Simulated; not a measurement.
Computed with an electronic-structure code on PBE0-D4/def2-TZVP structures; ΔE is electronic, products minus reactants. CCSD(T)/CBS is the MP2 limit (def2-TZVPP, def2-QZVPP) plus CCSD(T) − MP2 in def2-TZVPP, frozen cores. This one scheme is used for every species. DFT in def2-TZVPP. Scalar relativity is left out up to krypton. Each species was taken in one conformer, which may not be the lowest.

`[OH][Zn][SiH3]` + `O[SiH3]` → `O[SiH2][Zn][SiH3]` + H₂O  (formal exchange of groups at a Zn–O bond)

`[OH][Zn][SiH3]`:

Cartesian coordinates in Å:
```
O -1.681 -2.177 0.360
Zn -0.596 -0.782 0.122
Si 0.883 0.976 -0.325
H -2.265 -2.167 1.120
H 0.903 1.310 -1.776
H 2.273 0.634 0.083
H 0.484 2.206 0.416
```

`O[SiH3]`:

Z-matrix (Å, degrees):
```
Si
O 1 1.648
H 1 1.489 2 111.7
H 1 1.489 2 111.7 3 120.9
H 1 1.481 2 105.9 3 -119.6
H 2 0.957 1 117.9 3 -60.5
```

`O[SiH2][Zn][SiH3]`:

```xyz
10

O     1.967    0.096    2.364
Si    0.389    0.511    2.030
Zn   -0.310   -0.041   -0.215
Si   -0.994   -0.599   -2.447
H     2.646    0.493    1.818
H     0.168    1.964    2.322
H    -0.406   -0.239    3.042
H     0.169   -0.923   -3.325
H    -1.727    0.522   -3.107
H    -1.901   -1.784   -2.481
```

H₂O:

```xyz
3

O     0.065    0.236   -0.303
H     0.592    0.152    0.494
H    -0.656   -0.388   -0.191
```

| level | ΔE (kJ/mol) |
| --- | --- |
| r2SCAN-D4 | 47.7 |
| ωB97M-V | 46.2 |
| HF/CBS(def2) | 62.8 |
| CCSD/CBS(def2) | 50.7 |

(1) What does CCSD(T)/CBS give? (Best estimate.)

Largest T1 diagnostic among the species: 0.016.

Results:

(1) The calculation gave: +50.2 kJ/mol. The listed levels differ from it by -2.5, -4.0, 12.6, 0.5 kJ/mol.

The D4 term adds −3.8 kJ/mol with B3LYP and −2.3 kJ/mol with PBE0; it sums over pairs of atoms, weighted by their polarisabilities, and B3LYP, whose exchange is more repulsive, gets the larger term.

B3LYP here is the variant with VWN-RPA as its local correlation; programs differ in this.

Wall-clock times of runs on species here (3 to 10 atoms): CCSD(T)/def2-QZVPP single point, 1.4 s on 2 threads; r2SCAN-D4/def2-TZVPP single point (4 runs), 0.45 to 7 s each on 2 to 4 threads; CCSD(T)/def2-TZVPP single point (2 runs), 0.3 to 5.5 s each on 2 threads; MP2/def2-QZVPP single point, 4.3 s on 2 threads; wB97M-V/def2-TZVPP single point (4 runs), 0.55 to 16 s each on 2 to 4 threads; PBE0-D4/def2-TZVP vibrational analysis (3 runs), 0.8 s to 2.5 min each on 2 threads. They ran on AMD EPYC 7R43 or Intel Xeon Platinum 8375C (where recorded). Some hosts were shared, so the times are rough. The program was a development build.
